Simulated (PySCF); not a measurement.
**A PySCF run on AtBr⁺**

State: ⁴Σ⁻ (quartet), unpaired electrons σ ↑, π ↑↑, a second solution, started from another occupation.

An equivalent input (the run itself took its basis sets from the Basis Set Exchange, started from a PBE0 density and held the occupation σ 13α 12β, πx 7α 6β, πy 7α 6β, δx 2α 2β, δy 2α 2β):

```python
from pyscf import gto, dft
mol = gto.M(atom='At 0 0 0; Br 0 0 2.515', basis={'At': 'def2-SVP', 'Br': 'def2-SVP'}, ecp={'At': 'def2-SVP'},
            charge=1, spin=3, verbose=4, symmetry='C2v')
mf = dft.UKS(mol, xc='PBE0')
mf.grids.atom_grid = (80, 434)
mf.grids.prune = dft.gen_grid.treutler_prune
mf.irrep_nelec = {'A1': (15, 14), 'A2': (2, 2), 'B1': (7, 6), 'B2': (7, 6)}
mf.conv_tol = 1e-9
mf.max_cycle = 60
mf.diis_space = 10
mf.kernel()
```

The log (some set-up lines and the per-cycle HOMO/LUMO lines removed):

```
******** <class 'pyscf.dft.uks_symm.SymAdaptedUKS'> ********
method = SymAdaptedUKS
damping factor = 0
level_shift factor = 0
DIIS = <class 'pyscf.scf.diis.CDIIS'>
diis_start_cycle = 1
diis_space = 10
diis_damp = 0
SCF conv_tol = 1e-09
SCF conv_tol_grad = None
SCF max_cycles = 60
number electrons alpha = 31  beta = 28
Set gradient conv threshold to 3.16228e-05
init E= -2835.62342288734
cycle= 1 E= -2835.63105955991  delta_E= -0.00764  |g|= 0.00736  |ddm|= 0.13
cycle= 2 E= -2835.63099499311  delta_E= 6.46e-05  |g|= 0.011  |ddm|= 0.0332
cycle= 3 E= -2835.63107532235  delta_E= -8.03e-05  |g|= 0.00578  |ddm|= 0.0249
cycle= 4 E= -2835.63109593987  delta_E= -2.06e-05  |g|= 0.000377  |ddm|= 0.00787
cycle= 5 E= -2835.63109599747  delta_E= -5.76e-08  |g|= 0.000165  |ddm|= 0.000649
cycle= 6 E= -2835.63109602173  delta_E= -2.43e-08  |g|= 2.76e-05  |ddm|= 0.000321
cycle= 7 E= -2835.63109602248  delta_E= -7.44e-10  |g|= 1.29e-05  |ddm|= 5.8e-05
Extra cycle  E= -2835.63109602213  delta_E= 3.5e-10  |g|= 2.54e-05  |ddm|= 5.53e-05
converged SCF energy = -2835.63109602213  <S^2> = 3.7550678  2S+1 = 4.0025331
```

Repeating this along the bond gives Re = 2.807 Å and ωe = 180 cm⁻¹.

A point of this curve took 1.1 CPU seconds beside 0.29 for the integrals, on Arm Neoverse V1 (shared host).

These are scalar-relativistic numbers at best; spin–orbit coupling would shift them, the dissociation energy most.
